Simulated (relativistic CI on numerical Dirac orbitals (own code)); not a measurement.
# Judd-Ofelt analysis for Cf6+

Calculated at this level of theory: Dirac-Coulomb-Breit CI, orbitals from a KLI potential per configuration, model QED, unscaled Slater integrals (own radial code, finite nucleus).

Configuration 5f6 alone, in intermediate coupling. Take Ω₂ = 4.91, Ω₄ = 3.75, Ω₆ = 1.39 (10⁻²⁰ cm²) and refractive index n = 1.79 as given. A_ED = 64π⁴e²ν³ n(n² + 2)²/[27h(2J + 1)] Σ Ω_λ |U^λ|², in Gaussian units with ν in cm⁻¹, and A_MD is n³ times the free-ion magnetic-dipole rate; a dash marks a rate that is forbidden or under 2 % of the level's free-ion decay.

Emitting level 5D_1 at 28280 cm⁻¹ (radiative decay alone: multiphonon quenching in a host is left out, and the level can lie too high or too low):

| To | ν (cm⁻¹) | U² squared | U⁴ squared | U⁶ squared | Free-ion A(M1) (s⁻¹) |
| --- | --- | --- | --- | --- | --- |
| 7F_0 | 28280 | 0.0000 | 0.0000 | 0.0000 | - |
| 7F_1 | 23412 | 0.0219 | 0.0000 | 0.0000 | - |
| 7F_2 | 18872 | 0.0068 | 0.0000 | 0.0000 | 135 |
| 7F_3 | 15026 | 0.0291 | 0.0114 | 0.0000 | - |
| 7F_4 | 11776 | 0.0000 | 0.0195 | 0.0000 | - |
| 7F_5 | 9161 | 0.0000 | 0.0030 | 0.0008 | - |
| 7F_0 | 7784 | 0.0000 | 0.0000 | 0.0000 | 21.3 |
| 7F_6 | 7688 | 0.0000 | 0.0000 | 0.0000 | - |

Q: Give the rates, branching ratios and the radiative lifetime.

A: The rates are:

```json
{"To": "7F_0", "λ (nm)": "354", "A_ED (s⁻¹)": "0", "A_MD (s⁻¹)": "0", "β (%)": "0.0"}
{"To": "7F_1", "λ (nm)": "427", "A_ED (s⁻¹)": "1790", "A_MD (s⁻¹)": "0", "β (%)": "45.2"}
{"To": "7F_2", "λ (nm)": "530", "A_ED (s⁻¹)": "289", "A_MD (s⁻¹)": "776", "β (%)": "26.9"}
{"To": "7F_3", "λ (nm)": "666", "A_ED (s⁻¹)": "818", "A_MD (s⁻¹)": "0", "β (%)": "20.6"}
{"To": "7F_4", "λ (nm)": "849", "A_ED (s⁻¹)": "155", "A_MD (s⁻¹)": "0", "β (%)": "3.9"}
{"To": "7F_5", "λ (nm)": "1092", "A_ED (s⁻¹)": "12.6", "A_MD (s⁻¹)": "0", "β (%)": "0.3"}
{"To": "7F_0", "λ (nm)": "1285", "A_ED (s⁻¹)": "0", "A_MD (s⁻¹)": "122", "β (%)": "3.1"}
{"To": "7F_6", "λ (nm)": "1301", "A_ED (s⁻¹)": "0", "A_MD (s⁻¹)": "0", "β (%)": "0.0"}
```

τ_rad = 2.52e-04 s. Computed level positions enter as ν³, so measured ones would change the rates. For the strongest line (427 nm) and an assumed effective width Δλ = 5.5 nm (300 cm⁻¹), the Füchtbauer-Ladenburg formula σ = λ⁴A/(8πcn²Δλ) gives a peak emission cross-section of 0.45 × 10⁻²⁰ cm².

The run behind this took 0.45 s (wall time) on one thread (processor not recorded).
